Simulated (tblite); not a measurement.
Compound: C2H8AlBCl2O.
Z-matrix (Å and degrees, GFN2-xTB geometry), rows numbered from 1:
```
C 
O   1  1.4095
Al  2  1.9183  1  113.94
C   2  1.4253  1  114.94  3   157.08
B   4  1.6064  2  111.68  1   -91.56
Cl  5  1.7046  4  121.18  2   162.09
Cl  5  1.6967  4  115.78  2   -20.85
H   1  1.0939  2  110.60  3   137.35
H   1  1.0934  2  111.36  3  -100.09
H   1  1.0909  2  105.75  3    18.61
H   3  1.5810  2   96.42  1   170.53
H   3  1.5767  2  103.92  1    44.51
H   3  1.5676  2   92.80  1   -70.95
H   4  1.0981  2  105.15  1   151.78
H   4  1.0956  2  109.63  1    37.46
```

Computed values, GFN2-xTB/tblite, gas phase, harmonic and unscaled. Against measured fundamentals such values can be off by several per cent, at times by over 20. Modes of hydrogen on aluminium can be 10 to 20 % off. One conformer, not necessarily the lowest.

Harmonic wavenumbers (cm⁻¹): 37.8, 71.9, 99.4, 150.2, 190.9, 233.4, 238.1, 284.3, 289.8, 311.2, 374.5, 452.2, 501.8, 536.7, 566.7, 759.0, 772.3, 819.3, 838.1, 857.2, 933.7, 972.6, 1081.3, 1127.5, 1143.1, 1229.6, 1277.0, 1391.9, 1418.7, 1447.1, 1470.4, 1611.4, 1626.6, 1699.2, 2912.3, 2933.4, 2954.6, 2962.0, 2998.2.

A = 2418, B = 889.0, C = 737.5 MHz; mass 155.986 u (most abundant isotopes); point group C1, symmetry number 1.

**Question.** What is the zero-point energy?

**Answer.** ½Σν̃ = 20788 cm⁻¹ = 248.68 kJ/mol.

**Question.** Give the ideal-gas entropy at 500 K and 1 bar in the rigid-rotor, harmonic-oscillator model (classical rotation).

**Answer.** Translation 182.58, rotation 130.70, vibration 209.88: S = 523.2 J/(mol K).

**Question.** And Cp and H(500 K) − H(0)?

**Answer.** Cp = 217.95 J/(mol K), of which vibrations give 184.69 (their classical limit is 39 R = 324.3); H(500 K) − H(0) = 68.67 kJ/mol without the zero-point energy, 52.04 from vibrations.

**Question.** What must be added to the electronic energy to get the Gibbs energy at 500 K and 1 bar?

**Answer.** ZPE + [H(500 K) − H(0)] − T·S = 248.68 + 68.67 − 261.58 = 55.77 kJ/mol.

**Question.** Blend soft modes into free rotors: weight 1/[1 + (100 cm⁻¹/ν̃)⁴] for the oscillator and the rest for a rotor with moment μB/(μ + B), μ = h/(8π²ν), B = 10⁻⁴⁴ kg m². What vibrational entropy results?

**Answer.** 193.68 J/(mol K) in place of 209.88, which changes −T·S at 500 K by +8.10 kJ/mol.

**Question.** How do the functions run with temperature in this model?

**Answer.** 
| T (K) | S (J/(mol K)) | Cp (J/(mol K)) | H − H(0) (kJ/mol) | G − H(0) (kJ/mol) | ln q(vib) |
| --- | --- | --- | --- | --- | --- |
| 50 | 251.3 | 55.5 | 2.13 | -10.43 | 0.63 |
| 100 | 298.0 | 82.3 | 5.58 | -24.22 | 1.89 |
| 298.15 | 425.7 | 160.4 | 30.13 | -96.80 | 7.44 |
| 373.15 | 464.3 | 184.3 | 43.07 | -130.20 | 9.46 |
| 750 | 620.8 | 263.0 | 129.28 | -336.35 | 18.64 |
| 1000 | 700.6 | 290.7 | 198.76 | -501.84 | 23.91 |

q(vib) and H(0) count from the zero-point level.

Hindered rotation and anharmonicity are outside this model. Other conformers, if any are populated, would add a mixing term that is left out. The structure is chiral; the term R ln 2 for an equal mix with its mirror image is left out.

The GFN2-xTB harmonic vibrations run behind this (15 atoms in its input) took 0.99 s of wall time on one thread of AMD EPYC 7R43. The host was shared with other jobs.
